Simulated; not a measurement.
A run for the program: U-PBE/cc-pV(T+d)Z on AlFH4O (SMILES O.[F][AlH2]), a point of a bond scan (R = 2.230 Å). Files ending in .json are basis or fitting sets from the Basis Set Exchange.

Input:
```yaml
crystal:
  periodic: [false, false, false]
  atoms:
    - {symbol: Al, position_ang: [0.47083495, -0.55047241, -0.03927833]}
    - {symbol: H, position_ang: [0.85840598, -1.32911555, 1.27528377]}
    - {symbol: H, position_ang: [1.49779567, -0.31631005, -1.22497302]}
    - {symbol: F, position_ang: [-1.15616724, -0.63433077, -0.47516949]}
    - {symbol: O, position_ang: [0.23739721, 1.36780961, 0.53771094]}
    - {symbol: H, position_ang: [-1.93236281, 1.81434079, 0.27882085]}
    - {symbol: H, position_ang: [0.73524817, 2.00611335, 0.00999525]}
basis:
  gaussian:
    orbitals: cc-pV_T+d_Z.json
hamiltonian:
  xc: {name: PBE}
magnetization: {spin_polarized: true, initial_magnetization: 0}
```

**Question.** Give the final energy of this run.

**Answer.** -419.5762 hartree. Its determinant has ⟨S²⟩ = 0.69, a mixture of spin states.

**Question.** How many basis functions does it have, and what does it roughly cost on one machine?

**Answer.** 155 functions; very roughly 18 core-seconds.
